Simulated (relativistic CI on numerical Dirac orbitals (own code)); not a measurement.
**Calculated levels, Es6+**

These numbers are calculated, not measured: Dirac-Coulomb-Breit CI, orbitals from a KLI potential per configuration, QED by a radiative potential, valence Slater integrals scaled by 0.75 (own radial code, finite nucleus).

Configurations in the expansion (outside the closed core [Rn]): 5f⁷.

The lowest level is 5f⁷ ⁸S°7/2, with 61 % of that term; Hund's rules for 5f⁷ give ⁸S° with J = 7/2, in agreement.

| No. | Configuration | Term | J | E (cm⁻¹) | % | Landé g | jj configuration (%) |
| --- | --- | --- | --- | --- | --- | --- | --- |
| 1 | 5f⁷ | ⁸S° | 7/2 | 0.0 | 61 | 1.852 | 5f5/2^5 5f7/2^2 (34) |
| 2 | 5f⁷ | ⁸S° | 7/2 | 16348.7 | 15 | 1.185 | 5f7/2 (69) |
| 3 | 5f⁷ | ⁶P° | 5/2 | 23461.7 | 33 | 1.536 | 5f5/2^5 5f7/2^2 (67) |
| 4 | 5f⁷ | ⁶I° | 7/2 | 24984.1 | 30 | 1.014 | 5f5/2^5 5f7/2^2 (61) |
| 5 | 5f⁷ | ⁶I° | 9/2 | 25477.2 | 30 | 1.070 | 5f5/2^5 5f7/2^2 (83) |
| 6 | 5f⁷ | ⁶P° | 3/2 | 27425.5 | 49 | 2.042 | 5f5/2^4 5f7/2^3 (43) |
| 7 | 5f⁷ | ⁶I° | 17/2 | 28168.9 | 47 | 1.195 | 5f5/2^5 5f7/2^2 (65) |
| 8 | 5f⁷ | ⁶I° | 11/2 | 29481.2 | 50 | 1.076 | 5f5/2^5 5f7/2^2 (52) |
| 9 | 5f⁷ | ⁶I° | 13/2 | 30943.9 | 53 | 1.136 | 5f5/2^5 5f7/2^2 (48) |
| 10 | 5f⁷ | ⁶D° | 9/2 | 31806.9 | 28 | 1.232 | 5f5/2^4 5f7/2^3 (61) |
| 11 | 5f⁷ | ⁶I° | 15/2 | 31944.1 | 64 | 1.194 | 5f5/2^4 5f7/2^3 (49) |
| 12 | 5f⁷ | ⁴D° | 7/2 | 33961.3 | 25 | 1.359 | 5f5/2^5 5f7/2^2 (55) |
| 13 | 5f⁷ | ⁴G° | 5/2 | 36126.4 | 22 | 1.017 | 5f5/2^5 5f7/2^2 (49) |
| 14 | 5f⁷ | ⁶I° | 7/2 | 37939.2 | 26 | 1.066 | 5f5/2^4 5f7/2^3 (50) |
| 15 | 5f⁷ | ⁶G° | 11/2 | 38290.9 | 31 | 1.265 | 5f5/2^5 5f7/2^2 (47) |
| 16 | 5f⁷ | ⁴F° | 9/2 | 38947.1 | 18 | 1.235 | 5f5/2^5 5f7/2^2 (50) |
| 17 | 5f⁷ | ⁶P° | 5/2 | 39090.0 | 34 | 1.506 | 5f5/2^4 5f7/2^3 (46) |
| 18 | 5f⁷ | ⁶D° | 1/2 | 39497.9 | 85 | 3.016 | 5f5/2^4 5f7/2^3 (56) |
| 19 | 5f⁷ | ⁴N° | 17/2 | 39829.4 | 29 | 1.021 | 5f5/2^4 5f7/2^3 (61) |
| 20 | 5f⁷ | ⁶D° | 3/2 | 40230.1 | 45 | 1.632 | 5f5/2^4 5f7/2^3 (43) |
| 21 | 5f⁷ | ⁶G° | 3/2 | 40429.0 | 30 | 0.797 | 5f5/2^4 5f7/2^3 (71) |
| 22 | 5f⁷ | ⁴H° | 13/2 | 41807.1 | 17 | 1.096 | 5f5/2^5 5f7/2^2 (54) |
| 23 | 5f⁷ | ⁴G° | 11/2 | 41878.9 | 23 | 1.123 | 5f5/2^5 5f7/2^2 (47) |
| 24 | 5f⁷ | ⁶G° | 13/2 | 43122.3 | 37 | 1.244 | 5f5/2^4 5f7/2^3 (40) |
| 25 | 5f⁷ | ⁴F° | 7/2 | 44103.8 | 23 | 1.067 | 5f5/2^5 5f7/2^2 (49) |
| 26 | 5f⁷ | ⁴D° | 1/2 | 44813.0 | 50 | -0.209 | 5f5/2^4 5f7/2^3 (45) |
| 27 | 5f⁷ | ⁴G° | 9/2 | 44991.6 | 21 | 1.165 | 5f5/2^4 5f7/2^3 (50) |
| 28 | 5f⁷ | ⁴N° | 19/2 | 46384.1 | 44 | 1.040 | 5f5/2^4 5f7/2^3 (94) |
| 29 | 5f⁷ | ⁶G° | 7/2 | 46394.1 | 29 | 1.194 | 5f5/2^4 5f7/2^3 (59) |
| 30 | 5f⁷ | ⁴I° | 15/2 | 46698.3 | 26 | 1.133 | 5f5/2^5 5f7/2^2 (54) |
| 31 | 5f⁷ | ⁴L° | 13/2 | 47198.5 | 32 | 1.039 | 5f5/2^4 5f7/2^3 (87) |
| 32 | 5f⁷ | ⁴N° | 23/2 | 47305.3 | 52 | 1.075 | 5f5/2^4 5f7/2^3 (92) |
| 33 | 5f⁷ | ⁴G° | 9/2 | 47841.6 | 21 | 1.055 | 5f5/2^4 5f7/2^3 (47) |
| 34 | 5f⁷ | ⁶G° | 5/2 | 48420.0 | 28 | 0.782 | 5f5/2^4 5f7/2^3 (66) |
| 35 | 5f⁷ | ⁴K° | 11/2 | 48687.5 | 32 | 1.025 | 5f5/2^4 5f7/2^3 (84) |
| 36 | 5f⁷ | ⁴L° | 15/2 | 49179.2 | 50 | 1.032 | 5f5/2^4 5f7/2^3 (79) |
| 37 | 5f⁷ | ⁴N° | 21/2 | 49755.3 | 60 | 1.055 | 5f5/2^4 5f7/2^3 (77) |
| 38 | 5f⁷ | ⁴H° | 7/2 | 49883.6 | 28 | 1.066 | 5f5/2^4 5f7/2^3 (58) |
| 39 | 5f⁷ | ⁶F° | 5/2 | 49919.1 | 25 | 1.076 | 5f5/2^4 5f7/2^3 (53) |
| 40 | 5f⁷ | ⁴H° | 11/2 | 50651.4 | 31 | 1.129 | 5f5/2^4 5f7/2^3 (85) |
| 41 | 5f⁷ | ⁶G° | 3/2 | 50998.2 | 21 | 0.992 | 5f5/2^4 5f7/2^3 (42) |
| 42 | 5f⁷ | ⁴H° | 9/2 | 51248.3 | 26 | 1.044 | 5f5/2^4 5f7/2^3 (71) |
| 43 | 5f⁷ | ⁶F° | 3/2 | 52006.2 | 26 | 1.246 | 5f5/2^4 5f7/2^3 (41) |
| 44 | 5f⁷ | ⁴F° | 5/2 | 52170.9 | 23 | 0.993 | 5f5/2^4 5f7/2^3 (44) |
| 45 | 5f⁷ | ⁴N° | 17/2 | 52612.9 | 31 | 1.035 | 5f5/2^3 5f7/2^4 (57) |

Energies count from the lowest computed level; ° marks odd parity. Filled j subshells are mostly left out of the jj labels.

The mean weight of the leading LS term, summed over parents, in these 45 levels is 35 %, and that of the leading jj configuration (from the same eigenvectors) 59 %, so jj coupling describes them better and the LS labels are nominal.

One configuration and one scale for all Slater integrals: terms of lower spin can come out thousands of cm⁻¹ low, and their order can be wrong.

LS names give the leading component of a level, which can be under half, so a name can repeat, a term be missing and a line seem to break the LS rules.

The calculation behind this took 0.37 s on one thread (processor not recorded).
